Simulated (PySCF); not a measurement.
PySCF job for H2Si2, SMILES [Si]=[SiH2] (connectivity only; charge and spin as stated), neutral, multiplicity 1, ωB97X/def2-TZVPD. Geometry: TPSSh-D3(BJ)/def2-TZVP. The isomer is the one that the SMILES or the coordinates give; other isomers of the formula were not compared.

```python
import numpy as np
from pyscf import gto, scf, dft, lo
from pyscf.data import radii
from pyscf.prop.polarizability import rks as pol

mol = gto.M(
    atom='''
    Si    0.00000000    0.00000000    0.97078864
    Si   -0.00000000   -0.00000000   -1.22793648
    H    -0.00000000    1.23038912    1.80003487
    H    -0.00000000   -1.23038912    1.80003487
    ''',
    basis='def2-TZVPD',
    charge=0,
    spin=0,
    symmetry=True,
    max_memory=1600,
    verbose=4,
)
mf = dft.RKS(mol, xc='wb97x').density_fit(auxbasis='def2-universal-jkfit')
mf.grids.level = 3
mf.conv_tol = 1e-10
mf.max_cycle = 100
mf.kernel()
mf.analyze()

# [left out here: the lines that compute and print the populations, bond orders and multipoles]
```

Output:

```
PySCF version 2.14.0

[INPUT] verbose = 4
[INPUT] num. atoms = 4
[INPUT] num. electrons = 30
[INPUT] charge = 0
[INPUT] spin (= nelec alpha-beta = 2S) = 0
[INPUT] symmetry True subgroup None
[INPUT] Mole.unit = angstrom
[INPUT] Symbol           X                Y                Z      unit          X                Y                Z       unit  Magmom
[INPUT]  1 Si     0.000000000000   0.000000000000   0.970788640000 AA    0.000000000000   0.000000000000   1.834524654439 Bohr   0.0
[INPUT]  2 Si     0.000000000000   0.000000000000  -1.227936480000 AA    0.000000000000   0.000000000000  -2.320463645562 Bohr   0.0
[INPUT]  3 H      0.000000000000   1.230389120000   1.800034870000 AA    0.000000000000   2.325098463445   3.401572918967 Bohr   0.0
[INPUT]  4 H      0.000000000000  -1.230389120000   1.800034870000 AA    0.000000000000  -2.325098463445   3.401572918967 Bohr   0.0

nuclear repulsion = 61.906826970895
point group symmetry = C2v
symmetry origin: [ 0.00000000e+00  0.00000000e+00 -1.25981749e-09]
symmetry axis x: [1. 0. 0.]
symmetry axis y: [0. 1. 0.]
symmetry axis z: [0. 0. 1.]
num. orbitals of irrep A1 = 45
num. orbitals of irrep A2 = 10
num. orbitals of irrep B1 = 22
num. orbitals of irrep B2 = 27
number of shells = 40
number of NR pGTOs = 160
number of NR cGTOs = 104
basis = def2-TZVPD
ecp = {}


[settings echo left out]
init E= -579.892200252456
HOMO (B1) = -0.189296599165616  LUMO (B2) = -0.123407333276947  gap/eV = 1.79294
cycle= 1 E= -580.053938551802  delta_E= -0.162  |g|= 0.177  |ddm|= 1.52
HOMO (B1) = -0.298325760292465  LUMO (B2) = -0.0779553200033494  gap/eV = 5.99659
cycle= 2 E= -580.065791160036  delta_E= -0.0119  |g|= 0.105  |ddm|= 0.413
HOMO (B1) = -0.290513954790859  LUMO (B2) = -0.0529772969310596  gap/eV = 6.46370
cycle= 3 E= -580.069042713305  delta_E= -0.00325  |g|= 0.0241  |ddm|= 0.133
HOMO (B1) = -0.28869032398765  LUMO (B2) = -0.0504301290164131  gap/eV = 6.48339
cycle= 4 E= -580.069477392411  delta_E= -0.000435  |g|= 0.00977  |ddm|= 0.0511
HOMO (B1) = -0.289402590947816  LUMO (B2) = -0.049927022588955  gap/eV = 6.51646
cycle= 5 E= -580.069537143721  delta_E= -5.98e-05  |g|= 0.00195  |ddm|= 0.019
HOMO (B1) = -0.289513429068323  LUMO (B2) = -0.0500880098365108  gap/eV = 6.51510
cycle= 6 E= -580.069543314876  delta_E= -6.17e-06  |g|= 0.000677  |ddm|= 0.0059
HOMO (B1) = -0.289506209820907  LUMO (B2) = -0.0499580958600898  gap/eV = 6.51844
cycle= 7 E= -580.069543939267  delta_E= -6.24e-07  |g|= 0.000167  |ddm|= 0.00196
HOMO (B1) = -0.289497075307058  LUMO (B2) = -0.0499375490237002  gap/eV = 6.51875
cycle= 8 E= -580.069544001195  delta_E= -6.19e-08  |g|= 7.7e-05  |ddm|= 0.000729
HOMO (B1) = -0.289501937307195  LUMO (B2) = -0.04992967035649  gap/eV = 6.51909
cycle= 9 E= -580.069544010115  delta_E= -8.92e-09  |g|= 1.98e-05  |ddm|= 0.000313
HOMO (B1) = -0.289498701461236  LUMO (B2) = -0.0499268911453274  gap/eV = 6.51908
cycle= 10 E= -580.069544010896  delta_E= -7.81e-10  |g|= 3.72e-06  |ddm|= 0.000102
HOMO (B1) = -0.289498929312344  LUMO (B2) = -0.0499269724984623  gap/eV = 6.51908
cycle= 11 E= -580.069544010913  delta_E= -1.67e-11  |g|= 7.75e-07  |ddm|= 1.54e-05
HOMO (B1) = -0.289498844783679  LUMO (B2) = -0.0499268695756996  gap/eV = 6.51909
Extra cycle  E= -580.069544010914  delta_E= -7.96e-13  |g|= 3.19e-07  |ddm|= 2.53e-06
converged SCF energy = -580.069544010914
**** SCF Summaries ****
Total Energy =                        -580.069544010913660
Nuclear Repulsion Energy =              61.906826970895040
One-electron Energy =                 -926.546665708880028
Two-electron Energy =                  284.570294727071314
Two-electron Coulomb Energy =          327.010180053977365
DFT Exchange-Correlation Energy =      -42.439885326906023
HOMO-LUMO gap [eV] =                     6.519085496958186
Wave-function symmetry = A1
occupancy for each irrep:     A1   A2   B1   B2
                               9    0    3    3
**** MO energy ****
MO #1 (A1 #1), energy= -66.1517081614101 occ= 2
MO #2 (A1 #2), energy= -66.112065527221 occ= 2
MO #3 (A1 #3), energy= -5.40702414642095 occ= 2
MO #4 (A1 #4), energy= -5.37643614228532 occ= 2
MO #5 (B2 #1), energy= -3.7687565464474 occ= 2
MO #6 (B1 #1), energy= -3.75950925961788 occ= 2
MO #7 (A1 #5), energy= -3.75706592851627 occ= 2
MO #8 (B1 #2), energy= -3.73366802038485 occ= 2
MO #9 (B2 #2), energy= -3.73060860081243 occ= 2
MO #10 (A1 #6), energy= -3.72940261111489 occ= 2
MO #11 (A1 #7), energy= -0.671261927506382 occ= 2
MO #12 (A1 #8), energy= -0.54391749873005 occ= 2
MO #13 (B2 #3), energy= -0.468042723162538 occ= 2
MO #14 (A1 #9), energy= -0.348326812079733 occ= 2
MO #15 (B1 #3), energy= -0.289498844783679 occ= 2
MO #16 (B2 #4), energy= -0.0499268695756996 occ= 0
MO #17 (B1 #4), energy= 0.00397019680399247 occ= 0
MO #18 (A1 #10), energy= 0.0688745661720425 occ= 0
MO #19 (A1 #11), energy= 0.0714278464355166 occ= 0
MO #20 (A1 #12), energy= 0.0972384324256161 occ= 0
MO #21 (A2 #1), energy= 0.121504658510643 occ= 0
MO #22 (B2 #5), energy= 0.12629915905114 occ= 0
MO #23 (A1 #13), energy= 0.131828659774554 occ= 0
MO #24 (A1 #14), energy= 0.1460526644948 occ= 0
MO #25 (B2 #6), energy= 0.153263440606114 occ= 0
MO #26 (B1 #5), energy= 0.165274606532432 occ= 0
MO #27 (A1 #15), energy= 0.170745095443721 occ= 0
MO #28 (B1 #6), energy= 0.182069491969892 occ= 0
MO #29 (B2 #7), energy= 0.186161533975875 occ= 0
MO #30 (A2 #2), energy= 0.192774397428088 occ= 0
MO #31 (A1 #16), energy= 0.216508062226723 occ= 0
MO #32 (A1 #17), energy= 0.24903288755222 occ= 0
MO #33 (B1 #7), energy= 0.258350820595574 occ= 0
MO #34 (B2 #8), energy= 0.261698584664185 occ= 0
MO #35 (A1 #18), energy= 0.297376184130965 occ= 0
MO #36 (A1 #19), energy= 0.325179463365464 occ= 0
MO #37 (B1 #8), energy= 0.328201386939724 occ= 0
MO #38 (A2 #3), energy= 0.334781983858227 occ= 0
MO #39 (B2 #9), energy= 0.350100314417796 occ= 0
MO #40 (A1 #20), energy= 0.366448809284257 occ= 0
MO #41 (B2 #10), energy= 0.380135341923029 occ= 0
MO #42 (B1 #9), energy= 0.391380451137258 occ= 0
MO #43 (A2 #4), energy= 0.394420779804113 occ= 0
MO #44 (A1 #21), energy= 0.407430901009478 occ= 0
MO #45 (A1 #22), energy= 0.414861312194778 occ= 0
MO #46 (B1 #10), energy= 0.43073064927228 occ= 0
MO #47 (B2 #11), energy= 0.435224507139091 occ= 0
MO #48 (A1 #23), energy= 0.457868992552905 occ= 0
MO #49 (A2 #5), energy= 0.474413676209559 occ= 0
MO #50 (B2 #12), energy= 0.538932637589486 occ= 0
MO #51 (A1 #24), energy= 0.548733025800175 occ= 0
MO #52 (B1 #11), energy= 0.552368838038218 occ= 0
MO #53 (B2 #13), energy= 0.565790969326145 occ= 0
MO #54 (A1 #25), energy= 0.605864022320114 occ= 0
MO #55 (A1 #26), energy= 0.669206022642401 occ= 0
MO #56 (A1 #27), energy= 0.715693696546621 occ= 0
MO #57 (A1 #28), energy= 0.793288932095905 occ= 0
MO #58 (B2 #14), energy= 0.821540151352244 occ= 0
MO #59 (B2 #15), energy= 1.02734991700961 occ= 0
MO #60 (A2 #6), energy= 1.0314728659795 occ= 0
MO #61 (B1 #12), energy= 1.05450942246242 occ= 0
MO #62 (A1 #29), energy= 1.05767435388026 occ= 0
MO #63 (B1 #13), energy= 1.08779935096408 occ= 0
MO #64 (B2 #16), energy= 1.09442421056765 occ= 0
MO #65 (A1 #30), energy= 1.11618969099277 occ= 0
MO #66 (A2 #7), energy= 1.14543252327391 occ= 0
MO #67 (B1 #14), energy= 1.15134174218309 occ= 0
MO #68 (A1 #31), energy= 1.15662371209565 occ= 0
MO #69 (B1 #15), energy= 1.18617769039516 occ= 0
MO #70 (A2 #8), energy= 1.19508338635393 occ= 0
MO #71 (B2 #17), energy= 1.20568932194474 occ= 0
MO #72 (A1 #32), energy= 1.23345259676782 occ= 0
MO #73 (B2 #18), energy= 1.25290051634671 occ= 0
MO #74 (A1 #33), energy= 1.27761536635018 occ= 0
MO #75 (B2 #19), energy= 1.29330089876287 occ= 0
MO #76 (B1 #16), energy= 1.3051083536592 occ= 0
MO #77 (A2 #9), energy= 1.33250116991004 occ= 0
MO #78 (B1 #17), energy= 1.34017287150712 occ= 0
MO #79 (B2 #20), energy= 1.40290235020407 occ= 0
MO #80 (A1 #34), energy= 1.40797441173458 occ= 0
MO #81 (B1 #18), energy= 1.44158037624071 occ= 0
MO #82 (A1 #35), energy= 1.44178812411494 occ= 0
MO #83 (A1 #36), energy= 1.57017016814438 occ= 0
MO #84 (B2 #21), energy= 1.61470232178255 occ= 0
MO #85 (B2 #22), energy= 1.69053149048946 occ= 0
MO #86 (B1 #19), energy= 1.78199118541592 occ= 0
MO #87 (A1 #37), energy= 1.93139249511523 occ= 0
MO #88 (A1 #38), energy= 1.94510880794248 occ= 0
MO #89 (A1 #39), energy= 1.9564996723747 occ= 0
MO #90 (B1 #20), energy= 1.98641864816435 occ= 0
MO #91 (A2 #10), energy= 2.07771362340312 occ= 0
MO #92 (B2 #23), energy= 2.2974754843846 occ= 0
MO #93 (B2 #24), energy= 2.56422259871133 occ= 0
MO #94 (A1 #40), energy= 2.6042296098316 occ= 0
MO #95 (A1 #41), energy= 2.88965401695087 occ= 0
MO #96 (B2 #25), energy= 3.05810775835268 occ= 0
MO #97 (B1 #21), energy= 6.10463934841379 occ= 0
MO #98 (B2 #26), energy= 6.20395438427259 occ= 0
MO #99 (B1 #22), energy= 6.25125841211379 occ= 0
MO #100 (B2 #27), energy= 6.39430667486315 occ= 0
MO #101 (A1 #42), energy= 6.39823823701749 occ= 0
MO #102 (A1 #43), energy= 6.49185301574161 occ= 0
MO #103 (A1 #44), energy= 9.81116841892208 occ= 0
MO #104 (A1 #45), energy= 10.6050475944222 occ= 0
 ** Mulliken pop on meta-lowdin orthogonal AOs  **
 ** Mulliken pop  **
pop of  0 Si 1s           1.99999
pop of  0 Si 2s           1.99969
pop of  0 Si 3s           1.13711
pop of  0 Si 4s           0.00427
pop of  0 Si 5s           0.00059
pop of  0 Si 6s           0.00018
pop of  0 Si 2px          1.99984
pop of  0 Si 2py          1.99985
pop of  0 Si 2pz          1.99986
pop of  0 Si 3px          0.95791
pop of  0 Si 3py          0.85755
pop of  0 Si 3pz          0.93129
pop of  0 Si 4px          0.00086
pop of  0 Si 4py          0.00677
pop of  0 Si 4pz          0.00962
pop of  0 Si 5px          0.00007
pop of  0 Si 5py          0.00033
pop of  0 Si 5pz          0.00024
pop of  0 Si 6px          0.00004
pop of  0 Si 6py          0.00004
pop of  0 Si 6pz          0.00003
pop of  0 Si 3dxy         0.00000
pop of  0 Si 3dyz         0.00561
pop of  0 Si 3dz^2        0.00553
pop of  0 Si 3dxz         0.01245
pop of  0 Si 3dx2-y2      0.00470
pop of  0 Si 4dxy         0.00000
pop of  0 Si 4dyz         0.00314
pop of  0 Si 4dz^2        0.00022
pop of  0 Si 4dxz         0.00002
pop of  0 Si 4dx2-y2      0.00064
pop of  0 Si 5dxy         0.00000
pop of  0 Si 5dyz         0.00032
pop of  0 Si 5dz^2        0.00006
pop of  0 Si 5dxz         0.00004
pop of  0 Si 5dx2-y2      0.00010
pop of  0 Si 4f-3         0.00005
pop of  0 Si 4f-2         0.00000
pop of  0 Si 4f-1         0.00027
pop of  0 Si 4f+0         0.00155
pop of  0 Si 4f+1         0.00087
pop of  0 Si 4f+2         0.00036
pop of  0 Si 4f+3         0.00021
pop of  1 Si 1s           1.99999
pop of  1 Si 2s           1.99970
pop of  1 Si 3s           1.76904
pop of  1 Si 4s           0.00749
pop of  1 Si 5s           0.00019
pop of  1 Si 6s           0.00021
pop of  1 Si 2px          1.99987
pop of  1 Si 2py          1.99977
pop of  1 Si 2pz          1.99988
pop of  1 Si 3px          1.01043
pop of  1 Si 3py          0.01147
pop of  1 Si 3pz          1.11352
pop of  1 Si 4px          0.00042
pop of  1 Si 4py          0.00142
pop of  1 Si 4pz          0.00327
pop of  1 Si 5px          0.00013
pop of  1 Si 5py          0.00005
pop of  1 Si 5pz          0.00023
pop of  1 Si 6px          0.00005
pop of  1 Si 6py          0.00000
pop of  1 Si 6pz          0.00006
pop of  1 Si 3dxy         0.00000
pop of  1 Si 3dyz         0.00009
pop of  1 Si 3dz^2        0.01469
pop of  1 Si 3dxz         0.01619
pop of  1 Si 3dx2-y2      0.00028
pop of  1 Si 4dxy         0.00000
pop of  1 Si 4dyz         0.00087
pop of  1 Si 4dz^2        0.00013
pop of  1 Si 4dxz         0.00002
pop of  1 Si 4dx2-y2      0.00007
pop of  1 Si 5dxy         0.00000
pop of  1 Si 5dyz         0.00002
pop of  1 Si 5dz^2        0.00027
pop of  1 Si 5dxz         0.00003
pop of  1 Si 5dx2-y2      0.00000
pop of  1 Si 4f-3         0.00000
pop of  1 Si 4f-2         0.00000
pop of  1 Si 4f-1         0.00010
pop of  1 Si 4f+0         0.00055
pop of  1 Si 4f+1         0.00047
pop of  1 Si 4f+2         0.00003
pop of  1 Si 4f+3         0.00007
pop of  2 H 1s            1.04427
pop of  2 H 2s            0.00304
pop of  2 H 3s            0.00024
pop of  2 H 2px           0.00000
pop of  2 H 2py           0.00257
pop of  2 H 2pz           0.00159
pop of  2 H 3px           0.00002
pop of  2 H 3py           0.00065
pop of  2 H 3pz           0.00093
pop of  3 H 1s            1.04427
pop of  3 H 2s            0.00304
pop of  3 H 3s            0.00024
pop of  3 H 2px           0.00000
pop of  3 H 2py           0.00257
pop of  3 H 2pz           0.00159
pop of  3 H 3px           0.00002
pop of  3 H 3py           0.00065
pop of  3 H 3pz           0.00093
 [note: PySCF takes these on meta-Lowdin orbitals]
 ** Mulliken atomic charges  **
charge of    0Si =      0.05771
charge of    1Si =      0.04891
charge of    2H =     -0.05331
charge of    3H =     -0.05331
Dipole moment(X, Y, Z, Debye):  0.00000, -0.00000,  0.35691
Mulliken charges [ 0.0454  0.0365 -0.0409 -0.0409] spin [0. 0. 0. 0.]
lowdin charges [ 0.1564  0.2049 -0.1807 -0.1807] spin [0. 0. 0. 0.]
meta_lowdin charges [ 0.0577  0.0489 -0.0533 -0.0533] spin [0. 0. 0. 0.]
IAO charges [ 0.1119  0.0543 -0.0831 -0.0831] spin [0. 0. 0. 0.]
bond order Si1-Si2: Mayer 1.855, Wiberg (Lowdin) 2.356
bond order Si1-H3: Mayer 0.933, Wiberg (Lowdin) 1.057
bond order Si2-H3: Mayer 0.041, Wiberg (Lowdin) 0.248
bond order Si1-H4: Mayer 0.933, Wiberg (Lowdin) 1.057
bond order Si2-H4: Mayer 0.041, Wiberg (Lowdin) 0.248
bond order H3-H4: Mayer 0.004, Wiberg (Lowdin) 0.143
dipole / D [0.     0.     0.3569] traceless quadrupole (Buckingham) / D A [[-4.0201  0.      0.    ]
 [ 0.      4.3837 -0.    ]
 [ 0.     -0.     -0.3636]]
ESP charges [-0.206   0.0379  0.0841  0.0841]
Isotropic polarizability 76.1808845427
Polarizability anisotropy 45.0043400579
```

Self-consistency was reached.
